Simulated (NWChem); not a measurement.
Species: CH₃BO; SMILES of its parts B.[C-]#[O+]

```xyz
6

B      0.0000     0.0000    -1.3256
H     -0.2601    -1.1571    -1.6500
H     -0.8720     0.8038    -1.6500
H      1.1321     0.3533    -1.6500
O      0.0000     0.0000     1.3351
C      0.0000     0.0000     0.1865
```
Atoms are numbered in this order, from 1.

The geometry was optimised at PBE-D3(BJ)/def2-SVP.

Question: List the 4 lowest vertical singlet excitations from PBE/aug-cc-pVDZ, TDA (NWChem).

Answer: 
```json
[
 {"state": "S1", "energy (eV)": "5.62", "oscillator strength": "0.000", "leading excitation (squared amplitude)": "HOMO → LUMO (0.50)"},
 {"state": "S2", "energy (eV)": "5.95", "oscillator strength": "0.013", "leading excitation (squared amplitude)": "HOMO−1 → LUMO+1 (0.44)"},
 {"state": "S3", "energy (eV)": "5.95", "oscillator strength": "0.013", "leading excitation (squared amplitude)": "HOMO → LUMO+1 (0.44)"},
 {"state": "S4", "energy (eV)": "7.85", "oscillator strength": "0.002", "leading excitation (squared amplitude)": "HOMO → LUMO+2 (0.45)"}
]
```
